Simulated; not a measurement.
Reactions of `O=C(O)C(=O)[SiH3]`.

Isolated molecules relaxed with PBE0-D4/def2-TZVP; ΔE leaves out vibrations. CCSD(T)/CBS adds triple-zeta CCSD(T) − MP2 to the extrapolated MP2 energy (def2 sets, frozen cores). This one scheme is used for every species, atoms too. For atomizations the MP2-based limit and the directly extrapolated one differ by several kJ/mol either way, and by 10 to 25 for some Ge, Se and Sn compounds, so smaller differences from it don't rank the levels. Functionals use def2-TZVPP. B3LYP here is the variant with VWN-RPA as its local correlation; programs differ in this. No spin–orbit coupling; open shells (•) take unrestricted orbitals. Spin–orbit coupling would lower the free atoms: a little for C, O, Si. Bonds to As are less sure, by a few kJ/mol each and by 10 to 20 or more in all where they break to atoms, as the def2 sets lack core-valence functions. Scalar relativity is left out up to krypton. One conformer a species, not always the lowest.

| reaction | CCSD(T)/CBS(def2) (kJ/mol) |
| --- | --- |
| `O=C(O)C(=O)[SiH3]` + arsine → `O=C([SiH3])[AsH2]` + `O=CO` | -2 |
| `O=C(O)C(=O)[SiH3]` + H₂O → `O=C(O)C(=O)O` + SiH₄ | -24 |
| `O=C(O)C(=O)[SiH3]` + `OCO` → `O=C([SiH3])OCO` + `O=CO` | -62 |
| `O=C(O)C(=O)[SiH3]` → 2 C• + 4 H• + 3 O• + Si• | ? |

Question: Fill in the missing values. (Best estimate.)

Answer: Computed: `O=C(O)C(=O)[SiH3]` → 2 C• + 4 H• + 3 O• + Si•: +4029.6 kJ/mol.

Largest T1 diagnostic: 0.016, for `O=C(O)C(=O)O`.

Wall times of runs on species here (3 to 12 atoms): PBE0-D4/def2-TZVPP single point (9 runs), 0.2 to 4.3 s each; PBE0-D4/def2-TZVP relaxation (9 runs), 0.8 to 45 s each; CCSD(T)/def2-TZVPP single point (9 runs), 0.3 s to 6.9 min each; PBE0-D4/def2-TZVP vibrational analysis (7 runs), 0.8 s to 3.7 min each. They ran on 2 to 4 threads of various AMD EPYC and Arm Neoverse processors (where recorded). Some hosts were shared with other jobs. The program was a development build.
